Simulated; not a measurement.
Coulomb parameter of the 3d shell of the zinc ion Zn3+ in the model configuration [Ar] 3d8 4s1, as a second difference U = [E(n + 0.5) + E(n - 0.5) - 2 E(n)] / (0.5)^2 with all orbitals relaxed. "Bare": the charge of the atom changes with n. "Screened": the 4s shell takes up the change at fixed total charge, which measures U(3d,3d) + U(4s,4s) - 2 U(3d,4s). All-electron calculation, scalar-relativistic Kohn-Sham, BLYP, spin-unpolarised, spherical densities, point nucleus. Program: a radial shooting solver on a logarithmic mesh with Libxc functionals. Estimate both.

Answer. U(bare) = 22.513 eV, U(screened by 4s) = 6.083 eV, against the Slater integral F0(3d,3d) = 32.042 eV with frozen orbitals.

Time and hardware: 5 timed runs behind this needed 0.09 to 0.1 s of wall time each (median 0.09 s), on one thread (processor not recorded).
